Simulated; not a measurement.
Species: C3H6O2, charge 0, multiplicity 1. SMILES: CCC(=O)O
Geometry from a B3LYP-D3(BJ)/def2-TZVP optimisation:
```
C
H 1 1.0935
H 1 1.0935 2 105.43
C 1 1.5070 2 107.32 3 -114.19
O 4 1.2029 1 126.18 2 -123.55
O 4 1.3557 5 122.34 1 -180.00
H 6 0.9700 4 106.89 5 0.00
C 1 1.5211 2 111.58 3 121.31
H 8 1.0897 1 111.03 2 -179.08
H 8 1.0897 9 107.47 1 121.61
H 8 1.0904 9 108.45 10 117.05
```
Charge 0, spin multiplicity 1.

Wanted: vertical triplet-singlet gap (E(triplet) - E(singlet); each state is the SCF solution reached for its spin), in kcal/mol. Cores are frozen in the correlated levels unless marked. Open shells are spin-unrestricted. Spin-orbit coupling is left out. Non-relativistic. 

```json
[
 {"level": "HF/aug-cc-pVDZ", "program": "unnamed code", "vertical triplet-singlet gap (kcal/mol)": "105.9"},
 {"level": "HF/aug-cc-pVTZ", "program": "unnamed code", "vertical triplet-singlet gap (kcal/mol)": "105.1"},
 {"level": "SVWN5/def2-TZVPD", "program": "unnamed code", "vertical triplet-singlet gap (kcal/mol)": "127.9"},
 {"level": "r2SCAN/def2-TZVPD", "program": "unnamed code", "vertical triplet-singlet gap (kcal/mol)": "121.2"},
 {"level": "PBE0/def2-TZVPD", "program": "unnamed code", "vertical triplet-singlet gap (kcal/mol)": "122.5"},
 {"level": "BHLYP/def2-TZVPD", "program": "unnamed code", "vertical triplet-singlet gap (kcal/mol)": "120.2"},
 {"level": "CAM-B3LYP/def2-TZVPD", "program": "unnamed code", "vertical triplet-singlet gap (kcal/mol)": "124.4"},
 {"level": "wB97M-V/def2-TZVPD", "program": "unnamed code", "vertical triplet-singlet gap (kcal/mol)": "128.5"},
 {"level": "wB97X-V/def2-TZVPD", "program": "unnamed code", "vertical triplet-singlet gap (kcal/mol)": "127.3"},
 {"level": "B2PLYP/def2-TZVPD", "program": "unnamed code", "vertical triplet-singlet gap (kcal/mol)": "129.5"},
 {"level": "MP2/aug-cc-pVDZ", "program": "unnamed code", "vertical triplet-singlet gap (kcal/mol)": "142.6"},
 {"level": "RI-MP2/aug-cc-pVTZ", "program": "unnamed code", "vertical triplet-singlet gap (kcal/mol)": "142.3"},
 {"level": "CCSD/aug-cc-pVDZ", "program": "unnamed code", "vertical triplet-singlet gap (kcal/mol)": "129.9"},
 {"level": "CCSD(T)/aug-cc-pVDZ", "program": "unnamed code", "vertical triplet-singlet gap (kcal/mol)": "132.3"}
]
```
